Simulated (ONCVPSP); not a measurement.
## U (Z = 92): excitation energies, all-electron against ONCV

| Property | Result |
| --- | --- |
| Element | uranium (U) |
| Generator | ONCVPSP 4.0.1 |
| Type | optimised norm-conserving Vanderbilt (ONCV) |
| Functional | LDA (Perdew-Zunger) |
| Relativity | scalar-relativistic |
| Frozen core | [Xe] 4f14 5d10 |
| Valence charge | 14 |
| Reference configuration | 5f3 6s2 6p6 6d1 7s1.75 7p0.25 |
| Partial waves | 6s+7s: rc 1.85 bohr, ncon 3, nbas 7, qcut 5.5 1/bohr, 3 projectors, debl 2.3 Ha; 6p+7p: rc 3.35 bohr, ncon 3, nbas 7, qcut 4.5 1/bohr, 3 projectors, debl 3.5 Ha; 6d: rc 3.25 bohr, ncon 4, nbas 8, qcut 4.8 1/bohr, 2 projectors, debl 3.9 Ha; 5f: rc 1.85 bohr, ncon 4, nbas 8, qcut 9 1/bohr, local |
| Local potential | the f channel |
| Core correction | none |

Energies are relative to the spin-unpolarised reference configuration 5f3 6s2 6p6 6d1 7s1.75 7p0.25; without spin polarisation the order of configurations can differ from experiment.

```csv
valence configuration,charge,ΔE all-electron (eV),error AE − PS (meV)
5f3 6s2 6p6 6d1 7s2 7p0,0,-0.799,+0.4
5f3 6s2 6p6 6d1 7s1 7p0,+1,6.132,-3.3
5f3 6s2 6p6 6d1 7s0 7p0,+2,18.478,-8.9
5f3 6s2 6p5 6d1 7s2 7p0,+1,26.961,-81
```

Levels in the configuration 5f3 6s2 6p6 6d1 7s0 7p0:

```csv
level,all-electron (eV),pseudo (eV)
5f,-16.576,-16.580
6s,-61.281,-61.281
6p,-36.486,-36.481
6d,-14.412,-14.410
```

Note: ghosts flagged at negative energy: s at -63.8 eV; GHOST(+) flagged for p at 76.5 eV, d at 123.0 eV. A true bound ghost makes a file unfit for plane-wave use.

Run time: the ONCVPSP run behind this needed 6.7 s (wall time) on one thread (processor not recorded).
